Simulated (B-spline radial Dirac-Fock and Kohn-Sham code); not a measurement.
## Ac²³⁺: scattering cross sections and density moments

System: the Ac²³⁺ ion, [Kr] 4d10 4f14 5s2 5p4.

Input of the calculation (task.json; shells as n, l, electrons):

```json
{"items": [{
  "Z": 89,
  "q": 23,
  "cfg": [[1, 0, 2], [2, 0, 2], [2, 1, 6], [3, 0, 2], [3, 1, 6], [3, 2, 10], [4, 0, 2], [4, 1, 6], [4, 2, 10], [4, 3, 14], [5, 0, 2], [5, 1, 4]],
  "A": 227,
  "rrms": 5.6697,
  "do": ["scatter"],
  "s": [0.0, 0.09, 0.11, 0.14, 0.17, 0.2, 0.25, 0.31, 0.37, 0.45, 0.55, 0.68, 0.82, 1.01, 1.23, 1.5, 1.83, 2.23, 2.72, 3.32, 4.05, 4.94, 6.02],
  "pz": [0, 0.1, 0.2, 0.3, 0.4, 0.5, 0.6, 0.8, 1.0, 1.2, 1.4, 1.6, 1.8, 2.0, 2.5, 3.0, 4.0, 5.0, 7.0, 10.0, 15.0, 20.0, 30.0, 40.0, 60.0, 100.0],
  "hv_scatter": [2000, 8047.8, 17479.3, 30000, 100000, 200000, 500000, 1000000]
}]}
```

Command: `python xray_run.py task.json out`

Calculated with a radial finite-basis atomic code, using Dirac-Fock orbitals of the configuration average with a finite nucleus.

```
Sum of ⟨r⟩                          : 19.13 bohr
Sum of ⟨r²⟩                         : 8.820 bohr²
Sum of ⟨1/r⟩                        : 720.71 per bohr
Langevin diamagnetic susceptibility : -6.99 × 10⁻⁶ cm³/mol
Lamb shielding (α²/3)Σ⟨1/r⟩         : 12790 ppm
```

Coherent scattering is the Thomson cross section weighted by f₀², without anomalous dispersion; incoherent scattering is Klein-Nishina weighted by S. The Lamb formula is the non-relativistic shielding expression. Electron correlation is left out. A dash stands where the photon energy is too low for the impulse approximation behind that column.

| hν (keV) | coherent (b) | incoherent (b) | incoherent per electron (b) |
| --- | --- | --- | --- |
| 2 | 2825 | – | – |
| 8.0478 | 2064 | 5.009 | 0.0759 |
| 17.4793 | 1068 | 11.68 | 0.177 |
| 30 | 547.4 | 17.45 | 0.264 |
| 100 | 88.15 | 25.42 | 0.385 |
| 200 | 26.36 | 23.97 | 0.363 |
| 500 | 4.891 | 18.39 | 0.279 |
| 1000 | 1.290 | 13.73 | 0.208 |

Incoherent scattering overtakes coherent scattering between 200 and 500 keV.
